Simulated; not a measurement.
**MP2, SCS-MP2 and SOS-MP2 from spin components**

System: C₂H₇FO₂Si (SMILES CC[Si](O)(O)F), singlet, at a GFN2-xTB geometry. Level: MP2/pcseg-0. Sums are taken with unrounded values, so a last digit can differ.

The program was given this input:
Input:
```yaml
crystal:
  periodic: [false, false, false]
  atoms:
    - {symbol: C, position_ang: [-2.00314931, -0.94258722, 0.96898920]}
    - {symbol: C, position_ang: [-1.27941501, -0.74899404, -0.36213037]}
    - {symbol: Si, position_ang: [0.35001488, 0.18819813, -0.19041684]}
    - {symbol: O, position_ang: [0.05337587, 1.61366252, 0.49169274]}
    - {symbol: O, position_ang: [1.19159618, 0.43425021, -1.55673258]}
    - {symbol: F, position_ang: [1.34302856, -0.65957489, 0.77333533]}
    - {symbol: H, position_ang: [-2.23121930, 0.02073112, 1.41652236]}
    - {symbol: H, position_ang: [-1.37959179, -1.50016669, 1.66307714]}
    - {symbol: H, position_ang: [-2.93394027, -1.48836576, 0.82522620]}
    - {symbol: H, position_ang: [-1.93922566, -0.21775685, -1.04881525]}
    - {symbol: H, position_ang: [-1.09545473, -1.72910009, -0.80762169]}
    - {symbol: H, position_ang: [0.73607178, 2.27780426, 0.55701092]}
    - {symbol: H, position_ang: [1.59150418, -0.29556029, -2.02041619]}
basis:
  gaussian:
    orbitals: pcseg-0.json
magnetization: {spin_polarized: false}
correlation: {method: mp2}
```
The basis file holds pcseg-0 in the JSON format of the Basis Set Exchange.

It gave an SCF energy of -616.738934 Eh, a same-spin correlation energy of -0.144849 Eh and an opposite-spin one of -0.448289 Eh.

Work out the MP2, SCS-MP2 (6/5 and 1/3) and SOS-MP2 (1.3 and 0) correlation and total energies.

MP2: -0.448289 + (-0.144849) = -0.593138 Eh, total -617.332072 Eh, as the program printed. SCS-MP2: 1.2 × (-0.448289) + (-0.144849)/3 = -0.586230 Eh, total -617.325163 Eh. SOS-MP2: 1.3 × (-0.448289) = -0.582775 Eh, total -617.321709 Eh. Opposite spins carry 76 % of the MP2 correlation; same-spin pairs are already kept apart by exchange.
